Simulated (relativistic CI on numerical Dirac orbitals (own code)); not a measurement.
## Sensitivity of the levels of Mc48+ to α and to the nuclear radius

Computed by Dirac-Coulomb-Breit CI, separate exchange-only KLI orbitals for each configuration, derivatives by finite differences, unscaled Slater integrals, QED left out (own radial code, finite nucleus).

Configuration list (outside the closed core [Kr] 4d10 4f14): 5s²5p⁵, 5s²5p⁴5d, 5s5p⁶, 5s²5p⁴5f, 5s5p⁵5d, 5s5p⁵5f. Double excitations out of closed p, d and f shells are left out; levels of such configurations are missing from the list, as are those of other unlisted configurations, and high levels can miss mixing partners.

With x = (α/α₀)² − 1 an excitation energy changes as ω = ω₀ + qx; K = 2q/ω₀ is the relative enhancement. Terms are leading LS components, so labels can repeat. The field-shift factor is F = δν/δ⟨r²⟩ for the transition from the lowest level.

Lowest level 5s²5p⁵ ²P°3/2.

```csv
Level,ω₀ (cm⁻¹),q (cm⁻¹),F (GHz/fm²)
5s²5p⁴5d ²D3/2,1406691,102500,413
5s²5p⁴5d ⁴D5/2,1433284,111100,413
5s²5p⁴5d ⁴P1/2,1437362,111200,367
5s²5p⁴5d ²F7/2,1444247,103800,405
5s²5p⁴5d ²D3/2,1511971,109200,419
5s²5p⁴5d ²F7/2,1818887,522300,597
5s²5p⁴5d ⁴F9/2,1824857,521600,594
5s²5p⁴5d ²P1/2,1867691,538000,427
5s²5p⁴5d ²D5/2,1928030,522900,622
5s²5p⁴5d ²P3/2,1981477,531100,593
5s²5p⁴5d ²D5/2,2011703,534800,562
5s²5p⁵ ²P°1/2,2551209,4.69e+06,-11700
5s5p⁶ ²S1/2,3593827,4.864e+06,-43400
5s²5p⁴5f ²F°5/2,3654385,549100,692
5s²5p⁴5f ²D°3/2,3666614,548700,710
5s²5p⁴5f ⁴F°7/2,3680096,544300,841
5s²5p⁴5f ⁴D°1/2,3688577,548400,750
5s²5p⁴5f ²G°9/2,3693108,519100,1010
5s²5p⁴5f ²F°5/2,3759844,543100,894
5s²5p⁴5f ²G°9/2,3780779,629000,983
5s²5p⁴5f ⁴G°11/2,3789395,617000,1090
5s²5p⁴5f ²D°3/2,3820229,635600,911
5s²5p⁴5f ²F°7/2,3851994,619200,1020
```

At this charge energies of transitions that change n are usually good to better than 1 %, and those within a shell (Δn = 0) to a few per cent.

(1) Which transition from the lowest level has the largest |K|?

Results:

(1) 5s²5p⁵ ²P°1/2 at 2551209 cm⁻¹, K = 3.68.
